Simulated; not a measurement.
Reaction (redistribution): `F[SiH2]OP` + `C[SiH2][GeH2][SH]` → `[PH2][GeH2][SH]` + `C[SiH2]O[SiH2]F`

Program: an electronic-structure code. Geometries: PBE0-D4/def2-TZVP. ΔE: electronic, gas phase. CBS: MP2 limit from def2 TZ/QZ plus the TZ coupled-cluster correction, frozen cores. Functionals use def2-TZVPP. For Ge outer-core shells are correlated without core-valence functions, which leaves a few kJ/mol of doubt a bond. Scalar relativity is left out up to krypton. Each species was taken in one conformer, which may not be the lowest.

```csv
species,PBE-D4 energy (Eh)
`F[SiH2]OP`,-808.03941
`C[SiH2][GeH2][SH]`,-2806.98308
`[PH2][GeH2][SH]`,-2818.95757
`C[SiH2]O[SiH2]F`,-796.11260
```

Task: Work out ΔE.

Result: ΔE = (-2818.95757) + (-796.11260) − (-808.03941) − (-2806.98308) = -0.04768 Eh = -29.9 kcal/mol. CCSD(T)/CBS gives -32.6 kcal/mol.

Largest T1 diagnostic among the species: 0.013.

From PBE to PBE0 (25 % exact exchange), in def2-TZVPP and without D4, ΔE moves by −1.4 kcal/mol.

Wall times of runs on species here (8 to 12 atoms): PBE-D4/def2-TZVPP single point (4 runs), 3 to 4.6 s each; CCSD(T)/def2-TZVPP single point (4 runs), 79 s to 6.1 min each. They ran on 2 to 4 threads of Arm Neoverse N1 or Arm Neoverse V1. The hosts were shared with other jobs. The program was a development build.
